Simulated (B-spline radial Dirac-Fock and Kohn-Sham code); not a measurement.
**How the binding energies of Po⁷⁹⁺ add up**

System: polonium as Po⁷⁹⁺, configuration 1s2 2s2 2p1; nuclear rms radius 5.5628 fm (A = 209).

Input file task.json (cfg lists n, l and occupation; rrms is the nuclear radius in fm):

```json
{"items": [{
  "Z": 84,
  "q": 79,
  "cfg": [[1, 0, 2], [2, 0, 2], [2, 1, 1]],
  "A": 209,
  "rrms": 5.5628,
  "do": ["binding"]
}]}
```

Launch: `python xray_run.py task.json out`

These are calculated numbers from a radial B-spline solver; the model is Dirac-Fock (average of configuration) total-energy differences with a finite nucleus, the Breit interaction including its frequency dependence, and self-energy and vacuum-polarisation corrections. The model has no electron correlation. Energies are counted from the vacuum level.

All terms are in eV, carry their sign (relaxation lowers the binding energy) and add up to the binding energy; ⟨r⟩ is the mean radius of the orbital in the initial state.

```
subshell  −ε (Koopmans)  relaxation    Gaunt  retardation  self-energy  vacuum polarisation  binding energy  ⟨r⟩ (bohr)
       K       103825.4       -9.78  -286.33         7.90      -241.30                53.08        103349.0       0.015
      L1        25675.3       -0.82   -34.92         2.91       -40.40                 8.39         25610.4       0.062
    L2,3        23628.1       -0.83   -40.60        10.25        -4.07                 0.19         23593.1       0.059
```

For the deepest level, K (1s), the Breit terms make up -0.269 % of the binding energy, QED -0.182 % and orbital relaxation -0.009 %.

Going to the tabulated ground configuration of the next ion removes an electron from L2,3 (2p), computed at 23593.1 eV. NIST lists 25360 ± 140 eV as the ionisation energy of this species (theoretical), +1766.93 eV from the computed value. Where a p, d or f shell is open in either ion the computed value averages over both j values and all terms, while the table refers to the lowest levels; that difference holds spin-orbit splitting (largest in heavy or highly charged ions), term energies where several electrons share open shells, and correlation, and it can reach 10 % or more.
